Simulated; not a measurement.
Start from `C#[C][GeH2][Cl]` and change one atom or group to get `C#[C][GeH2][SiH3]`.

PBE0-D4/def2-TZVP geometries, multiplicity 1.

Scalar relativity is left out up to krypton.

```csv
property,`C#[C][GeH2][Cl]`
HOMO energy (PBE/def2-TZVPP) / eV,-7.26
size of the dipole moment (ωB97M-V/def2-TZVPP) / D,1.99
HOMO–LUMO gap (ωB97M-V/def2-TZVPP) / eV,11.91
LUMO energy (B3LYP/def2-TZVPP) / eV,-1.05
size of the dipole moment (PBE/def2-TZVPP) / D,1.87
HOMO–LUMO gap (PBE/def2-TZVPP) / eV,5.52
```

What does the change do to each property? (Best estimate.)

The calculation gave: 
| property | `C#[C][GeH2][SiH3]` | shift |
| --- | --- | --- |
| HOMO energy (PBE/def2-TZVPP) / eV | -6.68 | 0.58 |
| size of the dipole moment (ωB97M-V/def2-TZVPP) / D | 0.33 | -1.66 |
| HOMO–LUMO gap (ωB97M-V/def2-TZVPP) / eV | 11.67 | -0.24 |
| LUMO energy (B3LYP/def2-TZVPP) / eV | -0.22 | 0.83 |
| size of the dipole moment (PBE/def2-TZVPP) / D | 0.31 | -1.56 |
| HOMO–LUMO gap (PBE/def2-TZVPP) / eV | 5.76 | 0.24 |

With PBE0 the HOMO rises by 0.71 eV and the LUMO rises by 0.80 eV, so the gap widens by about 0.09 eV. PBE moves the HOMO by 0.58 eV and ωB97M-V by 0.85 eV. Dipoles are sizes alone; their direction can turn.

B3LYP here is the variant with VWN-RPA as its local correlation; programs differ in this.

Positive LUMOs are unbound, so they and the gaps depend on the basis.

Wall-clock times of runs on species here (7 to 10 atoms): PBE0-D4/def2-TZVPP single point (2 runs), 1.4 to 2.9 s each on 2 to 4 threads; B97M-V/def2-TZVPP single point, 3.1 s on 2 threads; PBE0-D4/def2-TZVP relaxation (2 runs), 9 to 17 s each on 2 to 4 threads; PBE0-D4/def2-TZVP vibrational analysis, 50 s on 2 threads. The processor was Arm Neoverse V1 (where recorded). Some hosts were shared, so the times are rough. The program was a development build.
